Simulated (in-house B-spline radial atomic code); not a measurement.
# Ionising the seaborgium ion Sg⁷⁺ with different functionals

Computed with an all-electron radial atomic-structure program (B-spline basis): four-component Dirac-Coulomb Hamiltonian, Fermi nucleus of rms radius 5.96664 fm, spin-restricted, spherical fractional occupations for the functionals. The ionisation energy is the difference of two self-consistent energies, [Rn] 5f13 → [Rn] 5f12, without Breit or QED terms; ε is the level of the shell that loses the electron (mean over j). The electron is taken from both j subshells in proportion to 2j + 1, so the result is a j average, not the step between ground levels.

Hybrids are left out here: with spherical fractional occupations of an open shell their exact exchange keeps a self-interaction that integer-occupation calculations don't have.

| method | rung | ΔSCF (eV) | -ε(5f) (eV) |
| --- | --- | --- | --- |
| LDA VWN5 | LDA | 131.55 | 120.25 |
| relativistic LDA | LDA | ? | ? |
| LDA PW92 | LDA | 131.54 | 120.24 |
| LDA exchange-only | LDA | 129.43 | 118.16 |
| PBE | GGA | 131.30 | 119.99 |
| PBEsol | GGA | 131.32 | 120.02 |
| BLYP | GGA | 130.95 | 119.66 |
| RPBE | GGA | 131.25 | 119.94 |
| PW91 | GGA | 131.38 | 120.07 |
| BP86 | GGA | 131.37 | 120.07 |
| AM05 | GGA | ? | ? |
| OLYP | GGA | 132.10 | 120.76 |

Q: What does AM05 give?

A: ΔSCF 131.36 eV, and -ε(5f) = 120.06 eV.

Q: What does relativistic LDA give?

A: ΔSCF 131.83 eV, and -ε(5f) = 120.53 eV.

Q: How do they compare with the NIST value?

A: NIST lists 122 eV ± 2.1 (tabulated theory, ground level to ground level). Errors run from +7.43 to +10.10 eV. The correlated functionals all miss on the same side by more than they spread, so the cause is common to them (Breit-QED terms, spin polarisation, the choice among j levels, multiplet and fine-structure energies, or a listed next ion that isn't the cheapest removal here) and closeness doesn't rank the functionals.

Timing: 12 timed runs behind this took 2 to 2.4 s of wall time each (median 2.1 s), on one thread (processor not recorded).
